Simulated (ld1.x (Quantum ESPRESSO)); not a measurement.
## Cutoff test, Ac (Z = 89), TM

| Property | Result |
| --- | --- |
| Element | actinium |
| Generator | ld1.x (Quantum ESPRESSO) 7.5 |
| Type | norm-conserving Troullier–Martins (Kleinman–Bylander form) |
| Functional | LDA (PZ) |
| Relativity | scalar-relativistic |
| Frozen core | [Rn] |
| Valence charge | 3 |
| Reference configuration | 6d1.5 7s1.5 7p0 |
| Partial waves | 7p (bound, empty): rc 3.60 bohr; 6d (bound): rc 3.50 bohr; 5f channel at 0.25 Ry: rc 3.75 bohr; 7s (bound): rc 3.95 bohr |
| Local potential | the s channel |
| Core correction | none |

The pseudo-atom Hamiltonian at the reference potential is diagonalised in spherical Bessel functions j_l(qr) that vanish at 20 bohr, with q² up to the cutoff. All-electron valence levels (Ry): 7p -0.0876, 6d -0.1590, 7s -0.2898.

Problem. How do the lowest levels (Ry) of each channel move with the cutoff, and are there ghosts?

Solution.

| cutoff (Ry) | p #1 | p #2 | d #1 | f #1 | s #1 | Σ f·Δε (mRy) |
| --- | --- | --- | --- | --- | --- | --- |
| 8 | -7.6261 | -0.0835 | -0.1583 | 0.0893 | -0.2897 | 1.2 |
| 10 | -8.2220 | -0.0862 | -0.1589 | 0.0893 | -0.2898 | 0.2 |
| 12 | -8.3759 | -0.0868 | -0.1590 | 0.0893 | -0.2898 | 0.1 |
| 15 | -8.4842 | -0.0871 | -0.1590 | 0.0893 | -0.2898 | 0.0 |
| 400 | -8.6484 | -0.0875 | -0.1590 | 0.0292 | -0.2898 | 0.0 |

Result: ghost state, extra bound levels that the all-electron valence spectrum of the same l lacks: p at -117.7 eV (a true bound ghost makes a file unfit for plane-wave use); 10 mRy is reached at 8 Ry and 1 mRy at 10 Ry.

The calculation behind this took 2.8 s (wall time) on one thread (processor not recorded).
